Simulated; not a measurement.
Consider the formal exchange of groups at the Si–O bond: `CN[SiH2]OC` + `BNCS` → `BN[SiH2]NC` + `COCS`.

Program: an electronic-structure code. Geometries: PBE0-D4/def2-TZVP. ΔE: electronic, gas phase. CCSD(T)/CBS is the MP2 limit (def2-TZVPP, def2-QZVPP) plus CCSD(T) − MP2 in def2-TZVPP, frozen cores. This one scheme is used for every species. DFT in def2-TZVPP. B3LYP here is the variant with VWN-RPA as its local correlation; programs differ in this. One conformer a species, not always the lowest.

Question: Is it downhill or uphill in electronic energy at CCSD(T)/CBS, and by how much? (An estimate is asked.)

Answer: The calculation gave: Uphill: ΔE = +50.2 kJ/mol.

Question: What do these levels give: PBE0-D4, ωB97X-V, ωB97M-V, r2SCAN, PBE0, B3LYP, HF/def2-TZVPP, CCSD/def2-TZVPP, HF/def2-QZVPP, MP2/def2-QZVPP, HF/CBS(def2), MP2/CBS(def2)? (Best estimate.)

Answer: Computed: PBE0-D4 48.0, ωB97X-V 48.6, ωB97M-V 49.3, r2SCAN 47.2, PBE0 48.2, B3LYP 51.0, HF/def2-TZVPP 51.7, CCSD/def2-TZVPP 50.7, HF/def2-QZVPP 52.5, MP2/def2-QZVPP 51.9, HF/CBS(def2) 52.6, MP2/CBS(def2) 51.9 kJ/mol.

Largest T1 diagnostic among the species: 0.013.

Wall-clock time of a run on species here: PBE0-D4/def2-TZVP vibrational analysis, 2.9 min. It ran on 2 threads of Intel Xeon Platinum 8375C. Shared host; development build.
